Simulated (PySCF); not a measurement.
Isomers of C4H5F3O, mass 126.029 u with the commonest isotopes. Level of theory: PBE0/pcSseg-1 in PySCF (dipole) on a GFN2-xTB geometry, gas phase. One conformer each, none proved a minimum here; rigid rotors.

Question: Order these by radius of gyration √(Σ m r²/M), smallest first.
A. `[CH3:1][C:2](=[O:3])[CH2:4][C:5]([F:6])([F:7])[F:8]` with C1–C2–C4–C5 -44°
B. `[F:1][CH2:2][O:3]/[CH:4]=[CH:5]\[CH:6]([F:7])[F:8]` with F1–C2–O3–C4 70°, C2–O3–C4–C5 -173°, C4–C5–C6–F7 -109°
C. `FC(F)(F)[C@@H]1CCO1`
D. `[F:1]/[CH:2]=[CH:3]/[CH2:4][O:5][CH:6]([F:7])[F:8]` with C2–C3–C4–O5 -10°, C3–C4–O5–C6 -76°, C4–O5–C6–F7 140°

Answer: C (1.761 Å), A (1.891 Å), D (2.164 Å), B (2.322 Å).

Question: Order these by rotational constant A, largest first.
A. `[F:1]/[CH:2]=[CH:3]/[CH2:4][O:5][CH:6]([F:7])[F:8]` with C2–C3–C4–O5 -10°, C3–C4–O5–C6 -76°, C4–O5–C6–F7 140°
B. `[CH3:1][C:2](=[O:3])[CH2:4][C:5]([F:6])([F:7])[F:8]` with C1–C2–C4–C5 -44°
C. `[F:1][CH2:2][O:3]/[CH:4]=[CH:5]\[CH:6]([F:7])[F:8]` with F1–C2–O3–C4 70°, C2–O3–C4–C5 -173°, C4–C5–C6–F7 -109°
D. `FC([C@H]1OCC1)(F)F`

Answer: C (5138 MHz), A (3878 MHz), D (3769 MHz), B (3623 MHz).

Question: Order these by out-of-plane moment Σ m c² = (Ia + Ib − Ic)/2, largest first.
A. `[F:1]/[CH:2]=[CH:3]/[CH2:4][O:5][CH:6]([F:7])[F:8]` with C2–C3–C4–O5 -10°, C3–C4–O5–C6 -76°, C4–O5–C6–F7 140°
B. `[F:1][CH2:2][O:3]/[CH:4]=[CH:5]\[CH:6]([F:7])[F:8]` with F1–C2–O3–C4 70°, C2–O3–C4–C5 -173°, C4–C5–C6–F7 -109°
C. `[CH3:1][C:2](=[O:3])[CH2:4][C:5]([F:6])([F:7])[F:8]` with C1–C2–C4–C5 -44°
D. `FC(F)(F)[C@@H]1CCO1`

Answer: D (52.91 u·Å²), C (48.75 u·Å²), B (34.85 u·Å²), A (19.30 u·Å²).

```json
{"SMILES": "FCO/C=C\\C(F)F", "point group": "C1", "Ia (u·Å²)": "98.36", "Ib (u·Å²)": "615.88", "Ic (u·Å²)": "644.54", "κ": "-0.98", "μa (D)": "3.04", "μb (D)": "1.48", "μc (D)": "0.90"}
{"SMILES": "CC(=O)CC(F)(F)F", "point group": "C1", "Ia (u·Å²)": "139.48", "Ib (u·Å²)": "359.98", "Ic (u·Å²)": "401.96", "κ": "-0.88", "μa (D)": "0.19", "μb (D)": "1.08", "μc (D)": "1.38"}
{"SMILES": "FC(F)(F)[C@@H]1CCO1", "point group": "C1", "Ia (u·Å²)": "134.10", "Ib (u·Å²)": "309.48", "Ic (u·Å²)": "337.76", "κ": "-0.88", "μa (D)": "2.33", "μb (D)": "1.96", "μc (D)": "0.61"}
{"SMILES": "F/C=C/COC(F)F", "point group": "C1", "Ia (u·Å²)": "130.31", "Ib (u·Å²)": "479.04", "Ic (u·Å²)": "570.74", "κ": "-0.89", "μa (D)": "1.22", "μb (D)": "2.06", "μc (D)": "1.01"}
```

Cost: 4 timed runs behind this (PBE0/pcSseg-1 NMR shielding; inputs of 13 atoms) took 20 to 50 s of wall time each, on one thread of Arm Neoverse N1 or Intel Xeon at 2.5 GHz (where recorded). Some hosts were shared with other jobs.
